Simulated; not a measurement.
Isoelectronic series with 46 electrons, each ion in its NIST ground configuration. Calculated with a radial shooting solver on a logarithmic mesh with Libxc functionals: scalar-relativistic Kohn-Sham, r2SCAN, spin-unpolarised, spherical densities, finite nucleus; meta-GGA in the generalised Kohn-Sham scheme; Fermi nuclear charge, rms radius of each element as measured or else 0.836 A^(1/3) + 0.57 fm. Total energies (hartree) and mean radii <r> (bohr):

ion	configuration	E (hartree)	4d	4p
Pd	[Kr] 4d10	-5046.49859	1.576	1.048
Sb5+	[Kr] 4d10	-6476.72753	0.9991	0.8500
Ba10+	[Kr] 4d10	-8110.7432	0.7761	0.7084
Pm15+	[Kr] 4d10	-9953.6682	0.6422	0.6069
Dy20+	[Kr] 4d10	-12012.3004	0.5502	0.5306
Lu25+	[Kr] 4d10	-14295.0228	0.4822	0.4712
Os30+	[Kr] 4d10	-16811.8600	0.4295	0.4234
Tl35+	[Kr] 4d10	-19574.6641	0.3874	0.3841
Rn40+	[Kr] 4d10	-22597.3553	0.3528	0.3512
Pa45+	[Kr] 4d10	-25897.9384	0.3238	0.3231
Cm50+	[Kr] 4d10	-29496.5432	0.2992	0.2988
Md55+	[Kr] 4d10	-33419.5779	0.2780	0.2776
Sg60+	[Kr] 4d10	-37699.2204	0.2595	0.2590

Run times: 13 timed runs behind this needed 0.09 to 0.12 s of wall time each (median 0.1 s), on one thread (processor not recorded).
